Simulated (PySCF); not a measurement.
In(H)2(OH)(HOMe) (CH7InO2), SMILES OC.[InH2][OH] (of its parts, which are bonded in the computed structure), neutral, multiplicity 1. Atoms are numbered in the order given.

```xyz
11

In    -0.7011    -0.0403    -0.2385
H     -1.4993    -0.9179     1.0215
H     -0.8512    -0.1424    -1.9642
O      0.1005     1.7018     0.4821
H      0.3362     2.3083    -0.2329
C      2.3927    -0.3657     0.9048
O      1.4709    -1.0205     0.0222
H      2.3829    -0.8277     1.9059
H      2.0335     0.6704     0.9814
H      3.4131    -0.3956     0.4890
H      1.6142    -1.9757     0.0213
```
Charge 0, spin multiplicity 1.

The structure is a stationary point at B3LYP-D3(BJ)/def2-SVP. The structure was generated by enumeration; whether it is a known compound was not checked. The def2 effective core potentials stand for the cores of In; spin–orbit coupling is left out.

These are B3LYP-D3(BJ)/def2-SVP run with PySCF values and carry that method's errors.

Frequencies are harmonic and unscaled.

Computed harmonic wavenumbers and intensities:
```json
[
 {"mode": "1", "ν (cm⁻¹)": "64", "IR (km/mol)": "0.9", "moving atoms (share of kinetic energy)": "O 46 %, H 30 %, C 21 %"},
 {"mode": "2", "ν (cm⁻¹)": "139", "IR (km/mol)": "19.6", "moving atoms (share of kinetic energy)": "H 65 %, O 22 %"},
 {"mode": "3", "ν (cm⁻¹)": "164", "IR (km/mol)": "31.1", "moving atoms (share of kinetic energy)": "O 59 %, H 21 %, C 16 %"},
 {"mode": "4", "ν (cm⁻¹)": "197", "IR (km/mol)": "10.7", "moving atoms (share of kinetic energy)": "H 32 %, C 30 %, O 24 %, In 15 %"},
 {"mode": "5", "ν (cm⁻¹)": "257", "IR (km/mol)": "13.6", "moving atoms (share of kinetic energy)": "O 63 %, H 28 %"},
 {"mode": "6", "ν (cm⁻¹)": "304", "IR (km/mol)": "37.0", "moving atoms (share of kinetic energy)": "H 93 %"},
 {"mode": "7", "ν (cm⁻¹)": "351", "IR (km/mol)": "30.5", "moving atoms (share of kinetic energy)": "H 92 %"},
 {"mode": "8", "ν (cm⁻¹)": "381", "IR (km/mol)": "56.5", "moving atoms (share of kinetic energy)": "H 94 %"},
 {"mode": "9", "ν (cm⁻¹)": "415", "IR (km/mol)": "135.9", "moving atoms (share of kinetic energy)": "H 89 %, O 9 %"},
 {"mode": "10", "ν (cm⁻¹)": "537", "IR (km/mol)": "169.9", "moving atoms (share of kinetic energy)": "O 55 %, H 31 %, In 13 %"},
 {"mode": "11", "ν (cm⁻¹)": "573", "IR (km/mol)": "129.2", "moving atoms (share of kinetic energy)": "H 88 %, O 10 %"},
 {"mode": "12", "ν (cm⁻¹)": "586", "IR (km/mol)": "59.1", "moving atoms (share of kinetic energy)": "H 78 %, O 21 %"},
 {"mode": "13", "ν (cm⁻¹)": "781", "IR (km/mol)": "79.7", "moving atoms (share of kinetic energy)": "H 92 %"},
 {"mode": "14", "ν (cm⁻¹)": "1041", "IR (km/mol)": "78.1", "moving atoms (share of kinetic energy)": "C 49 %, O 41 %, H 10 %"},
 {"mode": "15", "ν (cm⁻¹)": "1086", "IR (km/mol)": "74.5", "moving atoms (share of kinetic energy)": "H 89 %"},
 {"mode": "16", "ν (cm⁻¹)": "1178", "IR (km/mol)": "1.5", "moving atoms (share of kinetic energy)": "H 79 %, C 16 %"},
 {"mode": "17", "ν (cm⁻¹)": "1340", "IR (km/mol)": "17.3", "moving atoms (share of kinetic energy)": "H 74 %, C 16 %, O 10 %"},
 {"mode": "18", "ν (cm⁻¹)": "1461", "IR (km/mol)": "1.2", "moving atoms (share of kinetic energy)": "H 92 %"},
 {"mode": "19", "ν (cm⁻¹)": "1481", "IR (km/mol)": "6.8", "moving atoms (share of kinetic energy)": "H 94 %"},
 {"mode": "20", "ν (cm⁻¹)": "1501", "IR (km/mol)": "4.6", "moving atoms (share of kinetic energy)": "H 96 %"},
 {"mode": "21", "ν (cm⁻¹)": "1760", "IR (km/mol)": "200.1", "moving atoms (share of kinetic energy)": "H 99 %"},
 {"mode": "22", "ν (cm⁻¹)": "1781", "IR (km/mol)": "189.9", "moving atoms (share of kinetic energy)": "H 99 %"},
 {"mode": "23", "ν (cm⁻¹)": "3015", "IR (km/mol)": "73.2", "moving atoms (share of kinetic energy)": "H 98 %"},
 {"mode": "24", "ν (cm⁻¹)": "3105", "IR (km/mol)": "32.2", "moving atoms (share of kinetic energy)": "H 90 %, C 10 %"},
 {"mode": "25", "ν (cm⁻¹)": "3144", "IR (km/mol)": "7.5", "moving atoms (share of kinetic energy)": "H 90 %, C 10 %"},
 {"mode": "26", "ν (cm⁻¹)": "3827", "IR (km/mol)": "21.5", "moving atoms (share of kinetic energy)": "H 94 %"},
 {"mode": "27", "ν (cm⁻¹)": "3832", "IR (km/mol)": "70.3", "moving atoms (share of kinetic energy)": "H 94 %"}
]
```
